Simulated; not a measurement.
The calcium ion Ca10+, configuration [He] 2s2 2p5 3s1 (not the ground configuration). Method: non-relativistic Kohn-Sham, r2SCAN, spin-polarised, spherical densities, point nucleus; open shells are filled with parallel spins first; meta-GGA in the generalised Kohn-Sham scheme; computed with a radial shooting solver on a logarithmic mesh with Libxc functionals.

Local quantities along the radius. ELF = 1/(1 + alpha^2) is the electron localisation function; alpha = (tau - tau_W)/tau_unif compares the Pauli kinetic energy density with that of the uniform gas (summed over spins); s = |grad rho|/(2 (3 pi^2)^(1/3) rho^(4/3)) is the reduced gradient; 4 pi r^2 rho is in e/bohr.

| r (bohr) | ELF | alpha | s | 4 pi r^2 rho |
|---|---|---|---|---|
| 0.005521 | 1.000 | 0.01170 | 0.3978 | 1.642 |
| 0.006908 | 1.000 | 0.01261 | 0.4051 | 2.431 |
| 0.008642 | 1.000 | 0.01386 | 0.4144 | 3.551 |
| 0.01081 | 1.000 | 0.01560 | 0.4264 | 5.096 |
| 0.01363 | 1.000 | 0.01820 | 0.4423 | 7.241 |
| 0.01706 | 1.000 | 0.02197 | 0.4623 | 9.888 |
| 0.02134 | 0.999 | 0.02783 | 0.4883 | 13.05 |
| 0.0267 | 0.999 | 0.03744 | 0.5224 | 16.51 |
| 0.03367 | 0.997 | 0.05514 | 0.5691 | 19.94 |
| 0.04212 | 0.992 | 0.08799 | 0.6287 | 22.41 |
| 0.0527 | 0.976 | 0.1564 | 0.7049 | 23.32 |
| 0.06593 | 0.912 | 0.3110 | 0.7941 | 22.27 |
| 0.08249 | 0.692 | 0.6677 | 0.8675 | 19.59 |
| 0.104 | 0.346 | 1.375 | 0.8317 | 16.54 |
| 0.1301 | 0.222 | 1.873 | 0.5985 | 15.23 |
| 0.1628 | 0.335 | 1.408 | 0.3534 | 16.60 |
| 0.2037 | 0.624 | 0.7760 | 0.3130 | 19.63 |
| 0.2569 | 0.816 | 0.4741 | 0.4252 | 21.45 |
| 0.3214 | 0.866 | 0.3941 | 0.6145 | 19.26 |
| 0.4021 | 0.817 | 0.4732 | 0.9010 | 13.47 |
| 0.503 | 0.507 | 0.9852 | 1.310 | 7.174 |
| 0.6293 | 0.132 | 2.561 | 1.544 | 3.291 |
| 0.7936 | 0.284 | 1.589 | 1.142 | 1.915 |
| 0.9929 | 0.899 | 0.3360 | 1.358 | 1.361 |
| 1.242 | 0.995 | 0.07416 | 2.457 | 0.6913 |
| 1.554 | 1.000 | 0.02005 | 5.112 | 0.1957 |
| 1.96 | 1.000 | 0.006647 | 13.21 | 0.02470 |
| 2.452 | 1.000 | 0.003074 | 42.75 | 0.001380 |

On this mesh the ELF has minima near r = 0.13, 0.71 bohr, which separate the shells, and maxima near 0.32 (0.87).

Timing: the calculation behind this took 0.08 s (wall time) on one thread of Arm Neoverse V2. The host was shared with other jobs, which can slow a run.
